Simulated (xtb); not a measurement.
Someone meant to run GFN2-xTB in xtb on OW (SMILES [O]=[W]), triplet, geometry from GFN2-xTB (such geometries of metal compounds can be far from the true shape), atoms displaced at random by about 0.06 Å a coordinate.

The xtb input:
```
$ xtb mol.xyz --gfn 2 --chrg 0 --uhf 2 --opt --alpb hxane --json

# file mol.xyz
2

W     -0.13405892    -0.10778299    -0.15075344
O      0.07352651    -0.04582315     1.41027658
```

Output, abridged:

```
   ID    Z sym.   atoms
    1   74 W      1
    2    8 O      2

           -------------------------------------------------
          |                Calculation Setup                |
           -------------------------------------------------

########################################################################
[ERROR] Program stopped due to fatal error
-2- Could not setup defaults
-1- solv_model_loadInternalParam: solvent: 'hxane' is not parametrized
########################################################################
```

**Question.** What went wrong, and how is it mended?

**Answer.** The solvent name is misspelt. The program stops before any SCF cycle: `-1- solv_model_loadInternalParam: solvent: 'hxane' is not parametrized`. Mend: a solvent from the ALPB list, or none as in the mended run.
```diff
-$ xtb mol.xyz --gfn 2 --chrg 0 --uhf 2 --opt --alpb hxane --json
+$ xtb mol.xyz --gfn 2 --chrg 0 --uhf 2 --opt --json
```
The mended run converges to -6.31384 Eh.
